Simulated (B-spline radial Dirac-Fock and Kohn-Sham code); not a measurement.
## Subshell photoionisation cross sections of Db⁺ against photon energy

System: dubnium as Db⁺, configuration [Rn] 5f14 6d2 7s2 (predicted ground configuration).

Input of the calculation (task.json; shells as n, l, electrons):

```json
{"items": [{
  "Z": 105,
  "q": 1,
  "cfg": [[1, 0, 2], [2, 0, 2], [2, 1, 6], [3, 0, 2], [3, 1, 6], [3, 2, 10], [4, 0, 2], [4, 1, 6], [4, 2, 10], [4, 3, 14], [5, 0, 2], [5, 1, 6], [5, 2, 10], [5, 3, 14], [6, 0, 2], [6, 1, 6], [6, 2, 2], [7, 0, 2]],
  "A": 268,
  "rrms": 5.9599,
  "do": ["binding", "quiet", "photo"],
  "hv": [29.3, 32.2, 52.6, 101.0, 180.0, 415.0, 517.0, 588.0, 612.0, 632.0, 825.0, 892.0, 1110.0, 1390.0, 1450.0, 2730.0, 4570.0, 5420.0, 5550.0, 10900.0, 11400.0, 35800.0, 70900.0, 120000.0]
}]}
```

Launch: `python xray_run.py task.json out`

These are calculated numbers from a radial finite-basis atomic code; the model is a relativistic central-field model (Hartree-Slater potential of the initial state, Latter tail, multipole expansion of the photon field, Dirac-Fock thresholds). Values are in kb; a dash marks an energy below the computed threshold.

```
hν (eV)      3s   3p1/2   3p3/2    4d3/2     6d3/2
   29.3       –       –       –        –      2810
   32.2       –       –       –        –      2240
   52.6       –       –       –        –       577
    101       –       –       –        –      70.6
    180       –       –       –        –      8.56
    415       –       –       –        –      2.15
    517       –       –       –        –      2.04
    588       –       –       –        –      1.95
    612       –       –       –        –      1.92
    632       –       –       –        –      1.89
    825       –       –       –        –      1.59
    892       –       –       –        –      1.49
   1110       –       –       –        –      1.20
   1390       –       –       –      178     0.917
   1450       –       –       –      177     0.868
   2730       –       –       –     84.1     0.318
   4570       –       –       –     31.4     0.114
   5420       –       –       –     21.5    0.0780
   5550       –       –       –     20.4    0.0739
  10900    4.82    7.38    17.2     3.67    0.0136
  11400    4.52    6.95    15.7     3.24    0.0121
  35800   0.627   0.842    1.01   0.0953  0.000373
  70900   0.152   0.170   0.153  0.00912  3.64e-05
 120000  0.0469  0.0450  0.0328  0.00142  5.73e-06
```

At 120000 eV the multipoles beyond E1 give 8.7 % of 3s, 26.5 % of 3p1/2, 35.6 % of 3p3/2, 55.4 % of 4d3/2, 55.1 % of 6d3/2.

Run: 12 s of CPU time on 1 thread of Neoverse-N1 (shared host), peak memory 0.49 GiB.
